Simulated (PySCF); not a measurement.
PySCF was given this input:
```python
from pyscf import gto, scf, dft

mol = gto.M(
    atom='''
O     1.367582   -1.429716    0.045122
S     1.110873   -0.065506   -0.335702
O     1.645659    0.981520    0.494802
C    -0.927084    0.110382   -0.018583
F    -1.170595   -0.099729    1.258641
F    -1.310479    1.327122   -0.367636
F    -1.554191   -0.786130   -0.761744
''',
    basis='sto-3g',
    charge=0,
    spin=1,
    verbose=4,
    symmetry=True,
)

mf = dft.UKS(mol)
mf.xc = 'b3lyp'
mf.kernel()
mf.analyze()
```

**Question.** What nuclear repulsion energy does B3LYP/STO-3G (PySCF) give?

**Answer.** 425.7368 Eh

**Question.** Estimate the HOMO energy that B3LYP/STO-3G returns for this input.

**Answer.** -2.74 eV

**Question.** Give the number of basis functions at the level B3LYP/STO-3G.

**Answer.** 39

**Question.** What is the computed <S^2> (B3LYP/STO-3G)?

**Answer.** 0.761

**Question.** Estimate the dipole moment that B3LYP/STO-3G returns for this input.

**Answer.** 1.83 D

These values belong to the state on which the SCF converged, which isn't shown to be the lowest.
